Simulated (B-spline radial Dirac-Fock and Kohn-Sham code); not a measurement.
Bk⁺: non-radiative channels of the 4p1/2 vacancy

System: berkelium as Bk⁺ in the configuration [Rn] 5f9 7s1.

Calculated with a radial B-spline solver, using independent-particle rates on relativistic LDA orbitals of the hole state (multipoles up to L = 3, Coulomb Auger matrix elements, transition energies from Dirac-Fock). Kinetic energies are configuration averages from the vacuum level; the two-hole energies are estimated from single-hole states.

```tsv
transition	kinetic energy (eV)	width (meV)	share (%)
N2-N3O3	31.96	382	3.1
N2-N4N6	51.56	708	5.7
N2-N4N7	62.88	2130	17.1
N2-N5N6	105.2	872	7.0
N2-N5N7	122.8	245	2.0
N2-N3O4	147.9	247	2.0
N2-N3O5	160.2	355	2.8
N2-N4O1	169.3	736	5.9
N2-N5O1	226.0	114	0.9
N2-N4O2	247.3	608	4.9
N2-N5O2	303.4	497	4.0
N2-N4O3	326.4	678	5.4
N2-N4O4	443.5	361	2.9
N2-N4O5	455.0	506	4.1
N2-N6N7	508.5	207	1.7
N2-N4P1	–	140	1.1
N2-N4O7	580.9	125	1.0
N2-N6O1	616.0	113	0.9
N2-N6O2	693.9	419	3.4
N2-N7O2	708.5	636	5.1
N2-N6O4	889.9	131	1.0
N2-N6O5	901.8	126	1.0
N2-N7O4	904.5	288	2.3
N2-O2O5	1087.7	108	0.9
```

A dash stands for an energy that rests on an unreliable hole state.

Coster-Kronig rates are the weakest part of this model and often come out 1.5 to 2.5 times too large. Super-Coster-Kronig decay this fast strains the one-particle picture, and such widths tend to come out too large. The listed channels hold 86 % of the non-radiative rate. Summed by principal shells, of 12.4 eV in all: NNO 55.8 %, NNN 33.9 %, NNP 5.6 %, NOO 4.0 %, NOP 0.6 %.
